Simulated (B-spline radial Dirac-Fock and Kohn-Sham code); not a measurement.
# Internal conversion coefficients of Am at 200 keV

Z = 95 (americium), transition energy 200 keV. These are calculated numbers from a B-spline atomic structure program; the model is a Dirac-Hartree-Slater potential of the neutral atom with a Latter tail (no hole, which puts coefficients of high multipoles low close above an edge), finite nucleus with surface currents. Subshells that would emit electrons below 1 keV are left out.

```
subshell  electron energy (keV)        E2        E3        M2        M3      M5
       K                  75.02     0.147     0.292      10.6      21.1    67.9
      L1                 176.19    0.0489     0.487      3.36      15.7     343
      L2                 177.05     0.358      5.25     0.509      3.15     104
      L3                 181.49     0.163      1.85     0.460      11.5    1130
      M1                 193.87    0.0138     0.157     0.879      4.56     125
      M2                 194.26    0.0977      1.52     0.146     0.965    36.7
      M3                 195.30    0.0474     0.552     0.137      3.64     425
      M4                 195.90  0.000727    0.0165   0.00247    0.0689    13.5
      M5                 196.11  0.000341    0.0190  0.000149    0.0279    35.0
      N1                 198.38   0.00398    0.0466     0.249      1.32    38.3
      N2                 198.56    0.0272     0.430    0.0411     0.276    10.9
      N3                 198.84    0.0132     0.155    0.0384      1.04     126
      N4                 199.12  0.000229   0.00525  0.000789    0.0223    4.51
      N5                 199.17  0.000105   0.00609  4.64e-05   0.00899    11.7
      N6                 199.54  6.98e-07  1.28e-05  4.44e-07  2.74e-05  0.0439
      N7                 199.55  7.51e-07  6.19e-06  2.64e-07  1.98e-06  0.0337
   total                            0.936      11.0      16.6      64.1    2530
```

Question: For a pure E2 transition, what fraction of decays emits a photon?

Answer: 1/(1 + α) = 0.517 with the total α = 0.936; the total includes the outer subshells that are not listed.
